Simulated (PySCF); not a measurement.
Orbital gap (eV) of eight silicon and germanium compounds: PBE beside r2SCAN, computed with PySCF for isolated molecules in the bases named; differences from unrounded values. The eight are the first of their class met in an unordered collection, after screening for sound electronic states; none was chosen by its value. Each molecule has one DFT geometry for both levels.

```
molecule                                                       basis  r2SCAN
---------------------------------------------------------  ---------  ------
Si(H)(Cl)(Me)(NH2) (CH6ClNSi), SMILES [SiH](Cl)(N)C        def2-TZVP    7.21
C₂H₆F₂Ge, SMILES [F][GeH]([CH2]C)[F]                       def2-TZVP    7.92
propoxy(silyl)silane (C3H12OSi2), SMILES CCCO[SiH2][SiH3]  def2-TZVP    6.04
C2H4FNOSi, SMILES C[Si@@H](F)OC#N                          def2-TZVP    7.18
H4O3SSi, SMILES O[Si](O)(O)S                               def2-TZVP    6.49
CH3ClF2SSi, SMILES CS[Si](F)(F)Cl                          def2-TZVP    5.76
C2H4ClFOSi, SMILES C[Si@@](F)(Cl)C=O                       def2-TZVP    3.18
C₂H₁₀ClNSi₂, SMILES Cl[Si@H]([C@H](N)[SiH3])C              def2-TZVP    5.74
```

### Question
Estimate the PBE values and say how PBE differs from r2SCAN over the set. (An estimate is asked for; the answer gives what the named calculation found.)

### Answer

```tsv
molecule	PBE	difference
Si(H)(Cl)(Me)(NH2) (CH6ClNSi), SMILES [SiH](Cl)(N)C	6.27	-0.94
C₂H₆F₂Ge, SMILES [F][GeH]([CH2]C)[F]	7.13	-0.79
propoxy(silyl)silane (C3H12OSi2), SMILES CCCO[SiH2][SiH3]	5.42	-0.62
C2H4FNOSi, SMILES C[Si@@H](F)OC#N	6.47	-0.71
H4O3SSi, SMILES O[Si](O)(O)S	5.69	-0.79
CH3ClF2SSi, SMILES CS[Si](F)(F)Cl	5.19	-0.57
C2H4ClFOSi, SMILES C[Si@@](F)(Cl)C=O	2.71	-0.47
C₂H₁₀ClNSi₂, SMILES Cl[Si@H]([C@H](N)[SiH3])C	5.08	-0.67
```
PBE lies below r2SCAN in 8 and above it in 0 of the eight; the mean signed difference is -0.70 and the largest -0.94 eV.
